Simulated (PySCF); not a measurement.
C₄H₁₁N₃Si₂.
Atom-mapped SMILES: `[CH3:1][SiH:2]([CH3:3])[n:4]1[n:5][cH:6][c:7]([SiH3:8])[n:9]1` (hydrogens: H10, H11, H12 on C1; H13 on Si2; H14, H15, H16 on C3; H17 on C6; H18, H19, H20 on Si8)

The same species was optimised twice, with GFN2-xTB and with PBE0-D3(BJ)/def2-SVP (PySCF), and the same property calculations (PySCF, gas phase) were run on both structures.

| coordinate | GFN2-xTB | PBE0-D3(BJ)/def2-SVP | change |
| --- | --- | --- | --- |
| Si2–N4 (Å) | 1.772 | 1.814 | +0.042 |
| C1–Si2 (Å) | 1.898 | 1.862 | -0.036 |
| Si2–C3 (Å) | 1.893 | 1.861 | -0.032 |
| C7–N9 (Å) | 1.325 | 1.337 | +0.012 |
| N5–C6 (Å) | 1.315 | 1.324 | +0.009 |
| C6–C7 (Å) | 1.412 | 1.415 | +0.003 |
| N4–N5 (Å) | 1.324 | 1.326 | +0.002 |
| C7–Si8 (Å) | 1.869 | 1.870 | +0.001 |
| N4–N9 (Å) | 1.321 | 1.321 | 0.000 |
| C1–Si2–C3 (°) | 113.1 | 115.2 | +2.1 |
| Si2–N4–N9 (°) | 125.2 | 123.5 | -1.7 |
| N5–N4–N9 (°) | 113.3 | 114.7 | +1.4 |
| N4–N9–C7 (°) | 106.3 | 105.2 | -1.1 |
| Si8–C7–N9 (°) | 123.1 | 122.0 | -1.1 |
| N4–N5–C6 (°) | 105.3 | 104.4 | -0.9 |
| C6–C7–Si8 (°) | 130.5 | 131.2 | +0.7 |
| C1–Si2–N4 (°) | 106.7 | 106.1 | -0.6 |
| C1–Si2–N4–N5 (°) | 66 | 42 | -24 |

Rotational constants: A = 2493, B = 621.1, C = 540.0 MHz (GFN2-xTB) against A = 2616, B = 616.3, C = 522.2 MHz (PBE0-D3(BJ)/def2-SVP). Point groups within 0.08 Å: C1 and C1.

On the GFN2-xTB structure: HOMO (eV) -7.70 [PBE0/pcSseg-1]; LUMO (eV) -0.41 [PBE0/pcSseg-1]; dipole (D) 1.15 [PBE0/pcSseg-1]; GIAO shielding of C1/C3 (mean) (ppm) 188.3 [PBE0/pcSseg-1]; GIAO shielding of Si2 (ppm) 350.9 [PBE0/pcSseg-1]; GIAO shielding of N4 (ppm) -28.0 [PBE0/pcSseg-1]; GIAO shielding of N5 (ppm) -107.7 [PBE0/pcSseg-1]; GIAO shielding of C6 (ppm) 37.3 [PBE0/pcSseg-1]; GIAO shielding of C7 (ppm) 45.8 [PBE0/pcSseg-1]; GIAO shielding of Si8 (ppm) 434.4 [PBE0/pcSseg-1]; GIAO shielding of N9 (ppm) -127.1 [PBE0/pcSseg-1].

Q: What do these properties become on the PBE0-D3(BJ)/def2-SVP structure?

A: 
| property | level | on GFN2-xTB | on PBE0-D3(BJ)/def2-SVP | change |
| --- | --- | --- | --- | --- |
| HOMO (eV) | PBE0/pcSseg-1 | -7.70 | -7.69 | +0.01 |
| LUMO (eV) | PBE0/pcSseg-1 | -0.41 | -0.46 | -0.05 |
| dipole (D) | PBE0/pcSseg-1 | 1.15 | 1.54 | +0.39 |
| energy, GFN2-xTB geometry as zero (kcal/mol) | PBE0/pcSseg-1 | 0.0 | -2.2 | -2.2 |
| GIAO shielding of C1/C3 (mean) (ppm) | PBE0/pcSseg-1 | 188.3 | 187.0 | -1.3 |
| GIAO shielding of Si2 (ppm) | PBE0/pcSseg-1 | 350.9 | 345.2 | -5.7 |
| GIAO shielding of N4 (ppm) | PBE0/pcSseg-1 | -28.0 | -35.4 | -7.4 |
| GIAO shielding of N5 (ppm) | PBE0/pcSseg-1 | -107.7 | -107.3 | +0.4 |
| GIAO shielding of C6 (ppm) | PBE0/pcSseg-1 | 37.3 | 35.7 | -1.6 |
| GIAO shielding of C7 (ppm) | PBE0/pcSseg-1 | 45.8 | 44.2 | -1.6 |
| GIAO shielding of Si8 (ppm) | PBE0/pcSseg-1 | 434.4 | 432.2 | -2.2 |
| GIAO shielding of N9 (ppm) | PBE0/pcSseg-1 | -127.1 | -127.8 | -0.7 |

The heavy atoms differ by 0.245 Å rms after alignment. Among the bonds compared Si2–N4 changes most (+0.042 Å). Changes are differences of the printed values. Neither structure is proved a minimum here.

The values belong to the conformer `[CH3:1][SiH:2]([CH3:3])[n:4]1[n:5][cH:6][c:7]([SiH3:8])[n:9]1`: C1–Si2–N4–N5 42°.

Wall time of the runs with 20 atoms in the input: PBE0/pcSseg-1 NMR shielding (2 runs), 41 s to 2 min each; PBE0-D3(BJ)/def2-SVP geometry optimisation, 4.8 min. They ran on one thread of Arm Neoverse V1 (where recorded). This isn't a like-for-like benchmark. Some hosts were shared, so the times are rough.
